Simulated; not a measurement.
Consider the formal hydrolysis of the Si–S bond: `CCC[SiH2]S` + H₂O → `CCC[SiH2]O` + H₂S.

Computed with an electronic-structure code on PBE0-D4/def2-TZVP structures; ΔE is electronic, products minus reactants. CBS: MP2 limit from def2 TZ/QZ plus the TZ coupled-cluster correction, frozen cores. This one scheme is used for every species. One conformer a species, not always the lowest.

```
     species  CCSD(T)/CBS(def2) energy (Eh)
`CCC[SiH2]S`                     -807.07100
         H₂O                      -76.37941
`CCC[SiH2]O`                     -484.48619
         H₂S                     -398.97279
```

**Question.** Work out ΔE.

**Answer.** ΔE = (-484.48619) + (-398.97279) − (-807.07100) − (-76.37941) = -0.00857 Eh = -5.4 kcal/mol.

Largest T1 diagnostic among the species: 0.010.

In def2-TZVPP, CCSD(T) changes the Hartree–Fock value by +3.3 kcal/mol (the triples alone add +0.7 kcal/mol) and MP2 changes it by +4.2 kcal/mol. The D4 term adds +0.9 kcal/mol with B3LYP and +0.5 kcal/mol with PBE0; it sums over pairs of atoms, weighted by their polarisabilities, and B3LYP, whose exchange is more repulsive, gets the larger term.

B3LYP here is the variant with VWN-RPA as its local correlation; programs differ in this.

Wall times of runs on species here: PBE0-D4/def2-TZVP relaxation (4 runs), 0.6 to 35 s each. They ran on 2 to 4 threads of AMD EPYC 7B13 or AMD EPYC 7R13 (where recorded), plus one NVIDIA H100 GPU for one of the runs. Some shared hosts and GPUs; development build.
